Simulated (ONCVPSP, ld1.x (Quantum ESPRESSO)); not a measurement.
**Hardness and transferability of assorted potentials**

Generated with ld1.x 7.5 (TM, RRKJ, ultrasoft, PAW), atompaw 4.2 or ONCVPSP 4.0.1. The cutoff is in Ry: for ld1.x and atompaw files where the sum of valence levels is converged to 10 mRy in a Bessel basis, for ONCV files where the hardest occupied wave has 1 mHa per electron of residual kinetic energy. The error is the largest all-electron minus pseudo excitation energy over each file’s own four to seven test configurations (ionisations up to +4, promotions, holes and added fractions of an electron), all of which were solved. The labels leave out finer settings (local radius, basis sizes, second energies), which also bear on the numbers. Spin-polarised tests are not counted. The rows are a selection from randomly drawn settings: files with unsolved tests, undetermined cutoffs or missed reference levels are left out.

A true bound ghost makes a file unfit for plane-wave use even where its test errors are small: the radial tests pick states by their node count and pass the ghost by.

```tsv
element	potential	cutoff (Ry)	largest error (meV)	bound ghosts
Ne	ONCV, PBE, scalar-relativistic, rc 0.70/1.45/1.25 (spd), local smoothed, core correction yes, reference 2s2 2p5.5, qcut 7.7/9.6/9.2, projectors 2/2/1	831	+4327	none
Ti	ONCV, PBE, fully relativistic, rc 1.65/1.10/1.40 (spd), local smoothed, core correction yes, reference 3s2 3p6 3d2 4s2, qcut 7.8/7.1/11.7, projectors 2/2/2	93	+10	none
Ti	ONCV, PBE, scalar-relativistic, rc 1.55/1.50/1.50 (spd), local d, core correction no, reference 3s2 3p6 3d2 4s1, qcut 7.5/8.3/9.6, projectors 2/2/0	73	+18	s
Tc	ONCV, PBEsol, scalar-relativistic, rc 2.00/1.20/1.40 (spd), local smoothed, core correction yes, reference 4s2 4p6 4d5 5s1.5, qcut 4.5/6.9/8, projectors 2/2/2	79	-9.7	none
Cd	ONCV, PBEsol, scalar-relativistic, rc 1.70/1.05/1.05 (spd), local d, core correction no, reference 4s2 4p6 4d10 5s1, qcut 8/8.5/12, projectors 2/1/0	280	+13	none
Lu	ONCV, PW91, scalar-relativistic, rc 1.80/2.05/2.25/1.00 (spdf), local f, core correction yes, reference 4f13 5s2 5p6 5d2 6s2, qcut 8.7/7.9/4.2/19.8, projectors 2/2/2/0	300	-270	s, p, d
At	PAW, LDA (PZ), scalar-relativistic, rc 1.15/1.65/1.40 (spd), local smoothed, core correction yes, reference 5s2 5p6 5d10 6s2 6p5	80	-37	none
```

Problem. Fill in the row for Pt: ONCV, PBE, scalar-relativistic, rc 2.60/1.15/1.80/2.65 (spdf), local smoothed, core correction no, reference 5p6 5d9 6s1, qcut 2.6/7.5/10.4/3.8, projectors 2/3/2/2.

Solution. cutoff 177 Ry, largest error -53 meV, bound ghosts: s.

Time and hardware: 8 timed runs behind this needed 3.2 to 7.5 s of wall time each (median 4.5 s), on one thread (processor not recorded).
